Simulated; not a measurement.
The numbers below are computed, except where a source is named.
All-electron atom: Mt in [Rn] 5f14 6d7 7s2 (a chosen configuration; the ground configuration is not known). Level of theory: scalar-relativistic Kohn-Sham, PBE, spin-polarised, spherical densities, finite nucleus; open shells are filled with parallel spins first (spin-orbit coupling, left out, can overturn this in heavy ions); Fermi nuclear charge, rms radius 6.02 fm (estimated from 0.836 A^(1/3) + 0.57 fm) (a radial shooting solver on a logarithmic mesh with Libxc functionals).

Unscreened Slater integrals over Kohn-Sham orbitals (cm^-1). They are taken over the spin-up orbitals.

| integral | value |
|---|---|
| F0(6d,6d) | 101480 |
| F2(6d,6d) | 52753 |
| F4(6d,6d) | 34842 |
| F0(6d,7s) | 83695 |
| G2(6d,7s) | 30813 |
| F0(6d,5f) | 129440 |
| F2(6d,5f) | 36462 |
| F4(6d,5f) | 17823 |
| G1(6d,5f) | 12940 |
| G3(6d,5f) | 11268 |
| G5(6d,5f) | 8979.9 |
| F0(7s,7s) | 74588 |
| F0(7s,5f) | 95834 |
| G3(7s,5f) | 3889.2 |
| F0(5f,5f) | 255370 |
| F2(5f,5f) | 129630 |
| F4(5f,5f) | 86143 |
| F6(5f,5f) | 63896 |

Derived for the open shells (J is the average intra-shell exchange parameter used in DFT+U). 6d: Racah B = F2/49 - 5 F4/441 = 681.6 cm^-1, C = 35 F4/441 = 2765 cm^-1, C/B = 4.06, F4/F2 = 0.660, J = (F2 + F4)/14 = 6257 cm^-1.

Time and hardware: the run behind this took 0.5 s on one thread (processor not recorded).
